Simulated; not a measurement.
Results of a calculation; reference values are marked as such.
Tc V, configuration [Kr] 4d2 5s1 (not the ground configuration). Level of theory: Dirac Kohn-Sham, PBEsol, spin-unpolarised, spherical densities, point nucleus; open shells fill j = l - 1/2 first (a radial shooting solver on a logarithmic mesh with Libxc functionals).

Spin-orbit splittings of the eigenvalues, e(l+1/2) - e(l-1/2), with zeta = 2 splitting/(2l+1) and mean radii in bohr:

shell  occ.  splitting (eV)  zeta (eV)  <r> j=l-1/2  <r> j=l+1/2
2p        6           118.1      78.75       0.1271       0.1318
3p        6           19.79      13.19       0.4090       0.4196
3d       10           3.810      1.524       0.3966       0.4001
4p        6           3.193      2.129        1.113        1.139
4d        2          0.4143     0.1657        1.398        1.407
4f        0        0.007279   0.002080        2.680        2.682
5p        0          0.6172     0.4115        2.664        2.711
5d        0         0.08624    0.03450        3.466        3.480

Run time: the calculation behind this needed 0.13 s of wall time on one thread (processor not recorded).
